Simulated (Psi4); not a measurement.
HN$_{2}$, charge +1, singlet, at a GFN2-xTB geometry.

Psi4 was given this input:
```
memory 2 GB

molecule {
1 1
N    -0.00000000   -0.00000000   -0.64481385
N     0.00000000    0.00000000    0.43538188
H     0.00000000    0.00000000    1.46602381
}

set {
  basis def2-svp
}

energy('svwn')
print_variables()
```

Question: What does this run give for the total energy, nuclear repulsion energy?

Answer: 
```yaml
total_energy: -2966.7253 eV
nuclear_repulsion_energy: 29.3536 Eh
```
